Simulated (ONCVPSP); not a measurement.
# Transferability test, ONCV potential for polonium (Po)

ONCVPSP 4.0.1 input, shortened (lines: element, Z, core and valence counts, functional; n l f; lmax; l rc ep ncon nbas qcut; lloc lpopt rc5 dvloc0; l nproj debl; icmod fcfact rcfact), PBEsol, scalar-relativistic:

```
  Po 84.00   13    2  -116133      upf
    1    0    2.00
    2    0    2.00
    2    1    6.00
    3    0    2.00
    3    1    6.00
    3    2   10.00
    4    0    2.00
    4    1    6.00
    4    2   10.00
    4    3   14.00
    5    0    2.00
    5    1    6.00
    5    2   10.00
    6    0    2.00
    6    1    4.00
    1
    0    1.90    0.00    5    9    3.30
    1    2.05    0.00    3    6    4.00
    4    5    1.70    2.00
    0    2    2.90
    1    2    1.40
    2    0.25    0.85
```

Energies are relative to the spin-unpolarised reference configuration 6s2 6p4; without spin polarisation the order of configurations can differ from experiment.

```tsv
valence configuration	charge	ΔE all-electron (eV)	error AE − PS (meV)
6s2 6p2	+2	26.298	-48
6s2 6p1	+3	51.865	-164
6s2 6p0	+4	86.486	-427
```

Question: What are ΔE and the potential's error for 6s2 6p3?

Answer: ΔE = 9.247 eV all-electron; the error (AE − PS) is -8.9 meV.

Note: no bound ghost flagged; GHOST(+) flagged for s at 59.9 eV, p at 89.9 eV.

Time and hardware: the ONCVPSP run behind this took 3.1 s on one thread (processor not recorded).
